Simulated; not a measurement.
Coulomb parameter of the 5f shell of the protactinium ion Pa+ in the model configuration [Rn] 5f3 7s1, as a second difference U = [E(n + 0.5) + E(n - 0.5) - 2 E(n)] / (0.5)^2 with all orbitals relaxed. "Bare": the charge of the atom changes with n. "Screened": the 7s shell takes up the change at fixed total charge, which measures U(5f,5f) + U(7s,7s) - 2 U(5f,7s). Method: scalar-relativistic Kohn-Sham, r2SCAN, spin-unpolarised, spherical densities, finite nucleus; meta-GGA in the generalised Kohn-Sham scheme; Fermi nuclear charge, rms radius 5.6995 fm; computed with a radial shooting solver on a logarithmic mesh with Libxc functionals.

start: configuration [Rn] 5f3 7s1; E - E(n) (eV) 0.000
bare +0.5: configuration [Rn] 5f3.5 7s1; E - E(n) (eV) -1.685
bare -0.5: configuration [Rn] 5f2.5 7s1; E - E(n) (eV) 3.956
screened +0.5: configuration [Rn] 5f3.5 7s0.5; E - E(n) (eV) 1.644
screened -0.5: configuration [Rn] 5f2.5 7s1.5; E - E(n) (eV) -1.205

U(bare) = 9.085 eV, U(screened by 7s) = 1.759 eV, against the Slater integral F0(5f,5f) = 14.742 eV with frozen orbitals.

Time and hardware: 5 timed runs behind this took 0.17 to 0.2 s of wall time each (median 0.18 s), on one thread (processor not recorded).
